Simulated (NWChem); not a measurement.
```json
[
 {"": "A", "SMILES": "[AlH]", "formula": "AlH, singlet", "geometry optimised at": "PBE0/def2-SVP"},
 {"": "B", "SMILES": "[CH3][TiH3]", "formula": "CH6Ti", "geometry optimised at": "PBE0/def2-SVP"},
 {"": "C", "SMILES": "[Te](O)I", "formula": "HTeOI", "geometry optimised at": "PBE0/def2-SVP"},
 {"": "D", "SMILES": "[F][CdH]", "formula": "CdHF", "geometry optimised at": "PBE0/def2-SVP"}
]
```

Q: Rank by lowest singlet excitation energy, lowest first, as NWChem gives it at PBE/def2-SVPD, TDA; def2 core potentials past Kr. Flexible species stand in one conformer each, which need not be the lowest.

A: C (2.08 eV), A (2.91 eV), B (3.25 eV), D (6.24 eV)
